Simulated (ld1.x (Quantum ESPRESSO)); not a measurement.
# Cm (Z = 96): variants of one TM potential

Base potential:

curium (Cm), norm-conserving Troullier–Martins (Kleinman–Bylander form), made with ld1.x (Quantum ESPRESSO) 7.5 (LDA (PZ), scalar-relativistic). Core [Xe] 4f14 5d10, reference 5f7 6s2 6p6 6d1 7s1 7p0 (charge +1). Waves: 6s (bound): rc 2.35 bohr; 6p (bound): rc 1.55 bohr; 5f (bound): rc 1.60 bohr; 6d (bound): rc 3.95 bohr. Local part: the d channel. Core correction: none.

Occupied shells without a wave of their own: 7s. They enter only through the test configuration that unscreens the potential.

All-electron outer shells of the reference configuration (LDA (PZ), scalar-relativistic, ld1.x):

| shell | level (eV) | outermost node (bohr) | outermost maximum (bohr) |
| --- | --- | --- | --- |
| 5p | -253.93 | 0.38 | 0.65 |
| 5d | -127.53 | 0.40 | 0.73 |
| 6s | -62.80 | 0.71 | 1.23 |
| 6p | -32.60 | 0.82 | 1.49 |
| 5f | -13.42 | 0.40 | 0.91 |
| 7s | -10.19 | 1.60 | 3.07 |
| 6d | -8.10 | 0.98 | 2.19 |
| 7p | -5.63 | 2.03 | 4.20 |

Cutoffs, loose and tight: the cutoffs (Ry, on a coarse ladder) from which the occupation-weighted sum of valence levels, in a spherical-Bessel basis at the reference potential, stays within 10 and 1 mRy of its value at 400 Ry. They do not see the model core or the augmentation charge, which bear on the density cutoff. Test errors are all-electron minus pseudo excitation energies from the reference, over the configurations 5f7 6s2 6p6 6d1 7s2 7p0; 5f7 6s2 6p6 6d1 7s0 7p0; 5f7 6s2 6p6 6d0 7s0 7p0; 5f7 6s2 6p6 6d2 7s0 7p0; 5f7 6s2 6p6 6d0 7s2 7p0; 5f7 6s2 6p6 6d0 7s2 7p1; 5f8 6s2 6p6 6d0 7s2 7p0 (two spin-polarised tests are not counted in the largest error). A dash means not determined; rows that change the core or the reference have their own tests. The largest error is taken over the tests solved by every variant that gives reliable tests at all: 5f7 6s2 6p6 6d0 7s0 7p0; 5f7 6s2 6p6 6d0 7s2 7p0; 5f7 6s2 6p6 6d0 7s2 7p1; 5f7 6s2 6p6 6d1 7s0 7p0; 5f7 6s2 6p6 6d1 7s2 7p0; 5f7 6s2 6p6 6d2 7s0 7p0.

Cutoffs are not given where the Bessel-basis levels miss the radial ones by over 6 mRy, ghosts where they miss by over 20 mRy; a channel whose overlap is not positive is not tested.

On the changes marked as counting shells twice: ld1.x takes every shell without a wave as core, so the model core holds the marked electrons as well and exchange and correlation see them twice. This cancels in the reference configuration, but the file is broken for other ones, and its errors say nothing about a proper core correction.

| change | outcome | cutoff, loose | cutoff, tight | bound ghosts | largest test error (meV) |
| --- | --- | --- | --- | --- | --- |
| base | generated, misses its reference levels by 1.44 eV | 120 Ry | 140 Ry | none | -2362 |
| local potential all-electron potential smoothed inside 2.20 bohr (lloc = -2) | generated, misses its reference levels by 2.67 eV | 120 Ry | 140 Ry | none | -4345 |
| core correction a·sin(br)/r model core inside 1.26 bohr (7s counted twice) | generated, misses its reference levels by 1.44 eV | 120 Ry | 140 Ry | none | -2712 |
| functional PBE | generated, misses its reference levels by 1.45 eV | 120 Ry | 140 Ry | none | -2378 |
| wave 6p (bound): rc 1.55 bohr becomes 6p (bound): rc 1.04 bohr | generated, misses its reference levels by 1.44 eV | – | – | none | -2361 |
| wave 5f (bound): rc 1.60 bohr becomes 5f (bound): rc 1.98 bohr | generated, misses its reference levels by 1.44 eV | 90 Ry | 140 Ry | none | -2363 |

(1) What comes out with this change to the base: all radii scaled by about 1.16 (s 2.74, p 1.80, d 4.60, f 1.86 bohr)?

(2) What comes out with this change to the base: wave 6s (bound): rc 2.35 bohr becomes 6s (bound): rc 2.40 bohr?

## Answers

(1) outcome: generated, misses its reference levels by 1.93 eV; cutoff, loose: 100 Ry; cutoff, tight: 140 Ry; bound ghosts: none; largest test error (meV): -2951.

(2) outcome: generated, misses its reference levels by 1.48 eV; cutoff, loose: 120 Ry; cutoff, tight: 140 Ry; bound ghosts: none; largest test error (meV): -2421.

Cost: 8 timed runs behind this took 2.6 to 12 s of wall time each (median 3.6 s), on one thread (processor not recorded).
